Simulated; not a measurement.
Values are calculated unless marked as measured or tabulated.
How relativity changes the ionisation of neutral hassium ([Rn] 5f14 6d6 7s2) to Hs+ ([Rn] 5f14 6d5 7s2). Spin-unpolarised spherical Kohn-Sham, LDA (Slater exchange, Perdew-Wang correlation), point nucleus unless stated (finite: rms radius 5.9666 fm), a radial shooting solver on a logarithmic mesh with Libxc functionals. A level marked "c x" has the speed of light scaled by that factor and shares open shells by 2j + 1; other Dirac levels either fill j = l - 1/2 first or share by 2j + 1.

level,E(Hs) (hartree),E(Hs+) (hartree),IE (eV),HOMO,<r> HOMO (bohr)
non-rel.,-37547.0448,-37546.5638,13.087,7s,3.614
scalar-rel.,-42604.4394,-42604.0818,9.731,6d,2.088
"scalar-rel., finite nucleus",-42505.0966,-42504.7374,9.773,6d,2.086
"Dirac, 2j+1 shares",-42943.8551,-42943.4949,9.802,6d5/2,2.178
"Dirac, low j first",-42943.9675,-42943.6514,8.600,6d5/2,2.207
"Dirac, 2j+1 shares, finite nucleus",-42840.7007,-42840.3390,9.845,6d5/2,2.175
"Dirac, c x 1.25",-40448.6567,-40448.2503,11.059,6d5/2,2.074
"Dirac, c x 1.5",-39416.0968,-39415.6668,11.702,7s1/2,3.285
"Dirac, c x 3",-37966.1890,-37965.7205,12.750,7s1/2,3.537

NIST Atomic Spectra Database: 7.6 eV (semi-empirical). The relativistic part of the total energy of Hs is -5294 hartree (Dirac, 2j+1 shares, finite nucleus), 14 % of the non-relativistic value. Spin polarisation and multiplet splitting of open shells are left out at every level.

Beside tabulated values, note that relativity, absent from the non-relativistic runs, is large for the heavy elements, and spin-unpolarised runs miss the spin-polarisation part of the exchange energy of open shells, and scalar-relativistic runs lack spin-orbit coupling.

Time and hardware: 18 timed runs behind this took 0.15 to 0.28 s of wall time each (median 0.24 s), on one thread (processor not recorded).
